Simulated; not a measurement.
Mg+, 11 electrons, occupied as [Ne] 5f1 (not the ground configuration). Method: non-relativistic Kohn-Sham, SCAN, spin-polarised, spherical densities, point nucleus; open shells are filled with parallel spins first; meta-GGA in the generalised Kohn-Sham scheme; computed with a radial shooting solver on a logarithmic mesh with Libxc functionals.

Unscreened Slater integrals over Kohn-Sham orbitals (eV). They are taken over the spin-up orbitals.

integral        value
F0(5f,5f)      1.5472
F2(5f,5f)     0.80750
F4(5f,5f)     0.56226
F6(5f,5f)     0.43343
F0(5f,2p)      2.1703
F2(5f,2p)    0.024610
G2(5f,2p)  0.00038788
G4(5f,2p)  0.00024695
F0(5f,2s)      2.1703
G3(5f,2s)  0.00017712
F0(5f,1s)      2.1703
G3(5f,1s)  1.5633e-08
F0(2p,2p)      36.891
F2(2p,2p)      16.718
F0(2p,2s)      36.057
G1(2p,2s)      21.688
F0(2p,1s)      52.653
G1(2p,1s)      6.5013
F0(2s,2s)      35.611
F0(2s,1s)      50.543
G0(2s,1s)      3.8910
F0(1s,1s)      195.69

Derived for the open shells (J is the average intra-shell exchange parameter used in DFT+U). 5f: F4/F2 = 0.696, F6/F2 = 0.537, J = (286 F2 + 195 F4 + 250 F6)/6435 = 0.06977 eV.

The run behind this needed 0.16 s of wall time on one thread (processor not recorded).
